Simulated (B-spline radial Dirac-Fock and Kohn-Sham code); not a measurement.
**EELS cross sections of the Og O3 (5p3/2) edge**

System: the Og atom, [Rn] 5f14 6d10 7s2 7p6 (predicted ground configuration). Method: the first Born approximation with generalised oscillator strengths from a Dirac-Hartree-Slater potential (longitudinal and transverse terms; continuum final states only, so no white lines or fine structure). Computed with a radial atomic solver. The edge is taken at 610.0 eV (orbital energy of the model).

Edge shape dσ/dE in barn per eV:

```csv
E − edge (eV),"60 kV, 100 mrad","200 kV, 10 mrad","300 kV, 100 mrad"
1,19.9,4.67,8.15
3,20.7,4.79,8.54
6,22.6,4.79,9.44
10,24.2,4.67,10.2
15,22.5,4.49,9.43
20,21.7,4.34,9.10
30,26.0,4.14,11.0
40,63.1,4.14,27.6
50,41.3,3.91,18.1
65,27.0,3.64,11.9
80,22.6,3.41,10.0
100,19.2,3.14,8.61
125,16.4,2.86,7.45
150,14.4,2.62,6.62
200,11.7,2.20,5.46
250,9.93,1.88,4.71
300,8.70,1.61,4.18
```

For the first setting the maximum lies 40 eV above the edge. The intensity 300 eV above the edge is 14 % of the maximum.
